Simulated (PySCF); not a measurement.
Two species compared at the same levels of theory.

First species: C₆H₉OP.
Geometry (GFN2-xTB, Å), atoms numbered from 1 in this order:
```
atom  x, y, z in Å
C1     3.475    0.042    0.535
C2     2.289    0.023    0.729
P3     0.578   -0.008    1.172
C4     0.038   -1.365    0.004
C5    -1.453   -1.192   -0.289
O6    -1.746   -0.011   -0.996
C7    -1.485    1.160   -0.260
C8     0.000    1.366    0.041
H9     4.506    0.059    0.325
H10    0.210   -2.336    0.473
H11    0.611   -1.314   -0.926
H12   -1.811   -2.004   -0.929
H13   -2.020   -1.213    0.657
H14   -1.863    1.977   -0.880
H15   -2.054    1.143    0.685
H16    0.575    1.358   -0.888
H17    0.143    2.328    0.538
```

Second species: C6H9N.
Bonds: C1–C2 (double), C2–C3, C3–C4, C3–C5, C3–C6, C6–N7 (triple). Hydrogens: H8, H9 on C1; H10 on C2; H11, H12, H13 on C4; H14, H15, H16 on C5.

Levels: B3LYP/def2-SVPD for HOMO energy, LUMO energy, HOMO–LUMO gap and static isotropic polarisability; TDDFT B3LYP/def2-SVPD for lowest singlet excitation; TDA B3LYP/def2-SVPD for lowest triplet excitation (Tamm–Dancoff). Geometries: GFN2-xTB. All species are isolated and taken at one optimised geometry, non-relativistic unless stated; the electronic structure was computed with PySCF and density fitting.

The conformers computed, where there is a choice (atom-mapped SMILES and torsion angles):
- `[CH2:1]=[CH:2][C:3]([CH3:4])([CH3:5])[C:6]#[N:7]`: C1–C2–C3–C4 103°

The conformers of `C#CP1CCOCC1` aren't listed.

Values for the first species:

| Quantity | Value |
| --- | --- |
| HOMO energy | -6.68 eV |
| LUMO energy | -0.24 eV |
| HOMO–LUMO gap | 6.44 eV |
| Lowest singlet excitation | 5.28 eV |
| Lowest triplet excitation (Tamm–Dancoff) | 4.77 eV |
| Static isotropic polarisability | 98.1 au |

(1) Estimate the same properties for the second species, and the change in each.

Answers

(1) 
```tsv
property	first	second	second less first
HOMO energy	-6.68 eV	-7.82 eV	-1.14 eV
LUMO energy	-0.24 eV	-0.41 eV	-0.17 eV
HOMO–LUMO gap	6.44 eV	7.41 eV	+0.97 eV
lowest singlet excitation	5.28 eV	7.20 eV	+1.92 eV
lowest triplet excitation (Tamm–Dancoff)	4.77 eV	4.57 eV	-0.20 eV
static isotropic polarisability	98.1 au	74.6 au	-23.5 au
```

On the first: In wavenumbers S1 is 42600 cm⁻¹ (1 eV = 8065.54 cm⁻¹). The principal polarisabilities are 79.0, 90.7 and 124.5 au; their mean is the isotropic value.

On the second: S1 lies 0.21 eV below the HOMO–LUMO gap; its leading configuration is HOMO→LUMO+1, weight 0.89. The principal polarisabilities are 63.9, 76.3 and 83.8 au; their mean is the isotropic value.

Cost: of two timed runs behind this (TDDFT B3LYP/def2-SVPD; inputs of 16 to 17 atoms), the shorter took 60 s of wall time and the longer 1.9 min, on one thread (processor not recorded).
